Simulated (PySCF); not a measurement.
From results back to the method.

Compound: CH₆B₂O.
SMILES: `BCOB`

The closed-shell ground state was solved 7 times with PySCF (density fitting, gas phase), always in the pcSseg-2 basis (228 functions), with these functionals: B97-2, BHandHLYP, HF, KT3, LC-wPBE, PBE and mPW1PW91. Geometry: PBE0-D3(BJ)/def2-SVP, one conformer, isolated molecule.

```csv
row,total energy (Eh),HOMO (eV),LUMO (eV),dipole (D)
P,-166.4605,-7.12,-2.79,1.60
Q,-166.6345,-8.33,-1.69,1.56
R,-166.6481,-8.62,-1.72,1.57
S,-166.5809,-11.38,0.59,1.62
T,-169.2747,-7.28,-2.67,1.52
U,-166.6074,-10.00,-0.68,1.57
V,-165.6506,-12.22,1.63,1.52
```

Task: Which functional belongs to which row?

Result: P = PBE, Q = B97-2, R = mPW1PW91, S = LC-wPBE, T = KT3, U = BHandHLYP, V = HF. By rising HOMO–LUMO gap: PBE (GGA) 4.33 eV; KT3 (GGA) 4.61 eV; B97-2 (global hybrid, 21 % exact exchange) 6.64 eV; mPW1PW91 (global hybrid, 25 % exact exchange) 6.90 eV; BHandHLYP (global hybrid, 50 % exact exchange) 9.32 eV; LC-wPBE (range-separated hybrid) 11.97 eV; HF (all exact exchange) 13.85 eV. Total energies of different functionals aren't bounds to one another; each is stationary for its own functional.

The values belong to the conformer `[BH2:1][CH2:2][O:3][BH2:4]`: B1–C2–O3–B4 -115°.

Cost: 7 timed runs behind this (inputs of 10 atoms) took 8.6 to 29 s of wall time each (median 17 s), on one thread of Arm Neoverse V1. For example: HF/pcSseg-2 NMR shielding, 8.6 s; B97-2/pcSseg-2 NMR shielding, 16 s; PBE/pcSseg-2 NMR shielding, 24 s; LC-wPBE/pcSseg-2 NMR shielding, 29 s. Each time covers all that its run computed. The hosts were shared, so the times are rough.
